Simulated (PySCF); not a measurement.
**Two-component Hartree-Fock for Lr⁸⁹⁺ (lawrencium, charge +89)**

Start: [Ne] 3s2 3p2; 3p1/2 filled at m_j = -1/2, +1/2. Calculated with PySCF 2.14 in an uncontracted even-tempered set (17 s from 41 bohr⁻², ratio 2.4; 15 p from 53 bohr⁻², ratio 2.4; 4 d from 170 bohr⁻², ratio 2.6; 4 f from 260 bohr⁻², ratio 2.6): generalised Hartree-Fock with the X2C-1e Hamiltonian and a Gaussian nucleus; one run each with spin-orbit coupling (SO) switched off, then screened by Boettger's factors.

```json
{"spinor shell": "1s1/2", "electrons": "2", "ε, spin-free (eV)": "-163409.3", "ε, screened SO (eV)": "-163197.9", "weight of nominal j (screened SO)": "1.000", "rms radius, screened SO (bohr)": "0.0127"}
{"spinor shell": "2s1/2", "electrons": "2", "ε, spin-free (eV)": "-39249.0", "ε, screened SO (eV)": "-39168.6", "weight of nominal j (screened SO)": "1.000", "rms radius, screened SO (bohr)": "0.0511"}
{"spinor shell": "2p1/2", "electrons": "2", "ε, spin-free (eV)": "-33045.3", "ε, screened SO (eV)": "-38304.1", "weight of nominal j (screened SO)": "1.000", "rms radius, screened SO (bohr)": "0.0422"}
{"spinor shell": "2p3/2", "electrons": "4", "ε, spin-free (eV)": "-33045.3", "ε, screened SO (eV)": "-31317.2", "weight of nominal j (screened SO)": "1.000", "rms radius, screened SO (bohr)": "0.0529"}
{"spinor shell": "3s1/2", "electrons": "2", "ε, spin-free (eV)": "-15696.4", "ε, screened SO (eV)": "-15668.2", "weight of nominal j (screened SO)": "1.000", "rms radius, screened SO (bohr)": "0.125"}
{"spinor shell": "3p1/2", "electrons": "2", "ε, spin-free (eV)": "-13974.2", "ε, screened SO (eV)": "-15371.5", "weight of nominal j (screened SO)": "1.000", "rms radius, screened SO (bohr)": "0.117"}
```

```tsv
quantity	spin-free	screened SO
E (hartree)	-25881.23455	-26133.00453
M_J	0	0
⟨J²⟩	2.000	0.000
⟨L²⟩	2.000	1.411
⟨S²⟩	2.000	1.411
```

Breit and QED terms are absent; they matter most for the inner s and p1/2 levels.

Densities and radii are taken from the X2C orbitals without a picture-change correction, which distorts them close to the nucleus.

Without spin-orbit coupling the j labels of p, d and f shells carry no meaning; the spin-free column gives the mean over the occupied spinors of each nl shell.

Of two timed runs behind this, the shorter took 5.6 s of wall time and the longer 11 s, on one thread of Arm Neoverse N1. The hosts were shared with other jobs. Work shared with other runs, such as the integrals, isn't counted.
